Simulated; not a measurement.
Results at the PBE0-D4/def2-TZVP geometry: HOMO energy (B3LYP/def2-TZVPP) -6.78 eV; size of the dipole moment (PBE/def2-TZVPP) 1.58 D; LUMO energy (PBE/def2-TZVPP) -1.12 eV.

Each molecule was computed in one conformer, which needn't be the lowest.

(1) Which molecule gave them?
A. `[SiH3][GeH2][CH2]S`
B. `[SiH3][GeH]([Cl])[BH]Cl`
C. `C1=NC1`
D. `C[SiH2][GeH2][SH]`

## Answers

(1) D. The others give `[SiH3][GeH2][CH2]S`: -6.59, 1.01, -0.98; `[SiH3][GeH]([Cl])[BH]Cl`: -7.53, 2.12, -3.39; `C1=NC1`: -7.75, 2.05, -1.73.

B3LYP here is the variant with VWN-RPA as its local correlation; programs differ in this.

Wall times of runs on species here: PBE0-D4/def2-TZVP vibrational analysis (2 runs), 30 s to 4.1 min each. They ran on 2 to 4 threads of Arm Neoverse V1 (where recorded). Some shared hosts; development build.
